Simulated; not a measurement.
`c1c[se]c(-c2ccc(-c3ccc(-c4ccc(-c5ccc(-c6ccc(-c7ccc(-c8ccc[se]8)[se]7)[se]6)[se]5)[se]4)[se]3)[se]2)c1` with charge -1. The state is a doublet with charge -1. Geometry r2SCAN-D4/def2-SVP, that of the neutral singlet; atoms count from 1.

Cartesian coordinates in Å:
```
C 3.638 -3.692 13.886
C 5.007 -3.617 13.795
Se 5.548 -3.115 12.089
C 3.727 -3.058 11.597
C 3.294 -2.709 10.270
C 1.991 -2.629 9.796
C 1.847 -2.262 8.442
C 3.024 -2.023 7.743
C 3.202 -1.640 6.378
C 4.384 -1.398 5.685
C 4.249 -1.032 4.333
C 2.945 -0.954 3.850
C 2.525 -0.607 2.525
C 3.332 -0.288 1.436
C 2.658 0.019 0.239
C 1.268 -0.035 0.285
C 0.324 0.219 -0.756
C -1.065 0.162 -0.708
C -1.740 0.469 -1.905
C -0.937 0.792 -2.994
C -1.329 1.143 -4.322
C -0.530 1.468 -5.412
C -1.209 1.774 -6.608
C -2.597 1.713 -6.557
C -3.546 1.966 -7.595
C -4.933 1.904 -7.543
C -5.612 2.209 -8.740
C -4.815 2.534 -9.828
C -5.210 2.886 -11.163
C -4.413 3.209 -12.250
C -5.106 3.515 -13.452
C -6.474 3.448 -13.366
Se -7.031 2.957 -11.661
Se -2.994 2.459 -9.335
Se -3.153 1.219 -4.819
Se 0.885 0.714 -2.493
Se 0.708 -0.517 2.025
Se 1.727 -1.383 5.225
Se 4.505 -2.289 8.887
C 2.936 -3.389 12.688
H 3.130 -3.968 14.813
H 5.741 -3.807 14.578
H 1.132 -2.838 10.438
H 0.868 -2.167 7.962
H 5.360 -1.490 6.171
H 5.111 -0.818 3.697
H 4.421 -0.278 1.511
H 3.189 0.283 -0.680
H -1.595 -0.107 0.211
H -2.831 0.455 -1.983
H 0.561 1.484 -5.338
H -0.682 2.044 -7.528
H -5.460 1.634 -6.623
H -6.703 2.192 -8.814
H -3.322 3.225 -12.178
H -4.592 3.785 -14.377
H -7.203 3.640 -14.154
H 1.846 -3.414 12.624
```

Single mean-field runs in def2-SVP are fitted with def2-universal-jkfit.

**Question.** Estimate the Mulliken populations of the heavy atoms from the PBE0/def2-SVP orbitals of the program.

**Answer.** 
| atom | charge (e) | spin (α − β) |
| --- | --- | --- |
| C1 | 0.00 | -0.04 |
| C2 | -0.18 | 0.07 |
| Se3 | 0.16 | 0.01 |
| C4 | -0.12 | -0.04 |
| C5 | -0.13 | 0.10 |
| C6 | -0.02 | -0.06 |
| C7 | -0.06 | 0.08 |
| C8 | -0.10 | -0.04 |
| C9 | -0.12 | 0.10 |
| C10 | -0.04 | -0.04 |
| C11 | -0.04 | 0.05 |
| C12 | -0.11 | 0.00 |
| C13 | -0.12 | 0.07 |
| C14 | -0.03 | -0.01 |
| C15 | -0.05 | 0.03 |
| C16 | -0.11 | 0.04 |
| C17 | -0.11 | 0.04 |
| C18 | -0.05 | 0.02 |
| C19 | -0.04 | -0.01 |
| C20 | -0.12 | 0.07 |
| C21 | -0.11 | 0.00 |
| C22 | -0.05 | 0.06 |
| C23 | -0.04 | -0.04 |
| C24 | -0.12 | 0.09 |
| C25 | -0.10 | -0.03 |
| C26 | -0.06 | 0.08 |
| C27 | -0.04 | -0.05 |
| C28 | -0.12 | 0.10 |
| C29 | -0.12 | -0.04 |
| C30 | -0.07 | 0.07 |
| C31 | 0.01 | -0.03 |
| C32 | -0.18 | 0.06 |
| Se33 | 0.16 | 0.01 |
| Se34 | 0.17 | 0.03 |
| Se35 | 0.16 | 0.04 |
| Se36 | 0.16 | 0.05 |
| Se37 | 0.16 | 0.05 |
| Se38 | 0.17 | 0.04 |
| Se39 | 0.17 | 0.03 |
| C40 | -0.05 | 0.07 |
Mulliken values and Mayer orders depend strongly on the basis.

**Question.** Where does the spin sit?

**Answer.** Summed by element: C 0.76, Se 0.26, H -0.02, of 1 unpaired in all. Largest on single atoms: C5 0.10, C9 0.10, C28 0.10.

**Question.** And the Mayer bond orders between bonded heavy atoms (over 0.3, the first 40 of 47)?

**Answer.** C1–C2 1.56 (1.37 Å); C1–C40 1.27 (1.42 Å); C2–Se3 1.13 (1.86 Å); Se3–C4 1.10 (1.89 Å); C4–C5 1.18 (1.44 Å); C4–C40 1.52 (1.39 Å); C5–C6 1.49 (1.39 Å); C5–Se39 1.06 (1.89 Å); C6–C7 1.32 (1.41 Å); C7–C8 1.43 (1.39 Å); C8–C9 1.26 (1.43 Å); C8–Se39 1.07 (1.89 Å); C9–C10 1.42 (1.39 Å); C9–Se38 1.05 (1.89 Å); C10–C11 1.35 (1.41 Å); C11–C12 1.43 (1.39 Å); C12–C13 1.25 (1.43 Å); C12–Se38 1.07 (1.89 Å); C13–C14 1.43 (1.39 Å); C13–Se37 1.06 (1.89 Å); C14–C15 1.36 (1.41 Å); C15–C16 1.40 (1.39 Å); C16–C17 1.29 (1.43 Å); C16–Se37 1.05 (1.89 Å); C17–C18 1.41 (1.39 Å); C17–Se36 1.06 (1.89 Å); C18–C19 1.36 (1.41 Å); C19–C20 1.41 (1.39 Å); C20–C21 1.28 (1.43 Å); C20–Se36 1.05 (1.89 Å); C21–C22 1.42 (1.39 Å); C21–Se35 1.06 (1.89 Å); C22–C23 1.35 (1.41 Å); C23–C24 1.43 (1.39 Å); C24–C25 1.25 (1.43 Å); C24–Se35 1.05 (1.89 Å); C25–C26 1.44 (1.39 Å); C25–Se34 1.07 (1.89 Å); C26–C27 1.32 (1.41 Å); C27–C28 1.47 (1.39 Å).
